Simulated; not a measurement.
Reactions of C3H7NSi, SMILES `C#C[SiH2]CN`.

Isolated molecules relaxed with PBE0-D4/def2-TZVP; ΔE leaves out vibrations. CCSD(T)/CBS is the MP2 limit (def2-TZVPP, def2-QZVPP) plus CCSD(T) − MP2 in def2-TZVPP, frozen cores. This one scheme is used for every species, atoms too. Functionals use def2-TZVPP. Open shells (•) are unrestricted, without spin–orbit coupling. Spin–orbit coupling would lower the free atoms: a little for C, Si. One conformer a species, not always the lowest.

```tsv
reaction	CCSD/CBS(def2) (eV)	B2PLYP (eV)	ωB97X-V (eV)	HF/CBS(def2) (eV)	CCSD(T)/CBS(def2) (eV)
`C#C[SiH2]CN` → `[CH2]N`• + `C#C[SiH2]`•	3.44	3.24	3.46	2.40	3.51
`C#C[SiH2]CN` → 3 C• + 7 H• + N• + Si•	46.49	46.83	47.32	34.11	47.23
`C#C[SiH2]CN` → `CC[SiH2]C#N`	-1.75	-1.81	-1.84	-1.89	-1.75
`C#C[SiH2]CN` + H₂ → `C#C[SiH3]` + CH₃NH₂	-0.33	-0.36	-0.30	-0.58	-0.28
`C#C[SiH2]CN` + H₂O → `C#CO` + `NC[SiH3]`	1.51	1.38	1.31	1.32	1.53
`C#C[SiH2]CN` + H₂O → `C#C[SiH2]CO` + NH₃	0.23	0.17	0.17	0.17	0.23
`C#C[SiH2]CN` + `[AlH2][SiH3]` → `C#C[SiH2][AlH][SiH3]` + CH₃NH₂	-0.22	-0.26	-0.29	0.13	-0.32
`C#C[SiH2]CN` + `[NH2][AlH2]` → `NC[SiH2][NH][AlH2]` + `C#C`	-0.16	-0.12	-0.14	-0.19	-0.15
`C#C[SiH2]CN` + NH₃ → `NC[SiH2]N` + `C#C`	-0.09	-0.08	-0.10	-0.15	-0.07
`C#C[SiH2]CN` → `CC([SiH3])=C=N`	-0.26	-0.46	-0.49	-0.37	-0.30
```

Largest T1 diagnostic: 0.030, for `C#C[SiH2]`•, so its coupled-cluster energy is less sure.

Wall-clock times of runs on species here (2 to 14 atoms): PBE0-D4/def2-TZVPP single point (19 runs), 0.05 to 4.5 s each; PBE0-D4/def2-TZVP vibrational analysis (16 runs), 0.15 s to 2.9 min each. They ran on 2 to 4 threads of various AMD EPYC, Arm Neoverse and Intel Xeon processors (where recorded). Some hosts were shared, and the program was a development build.
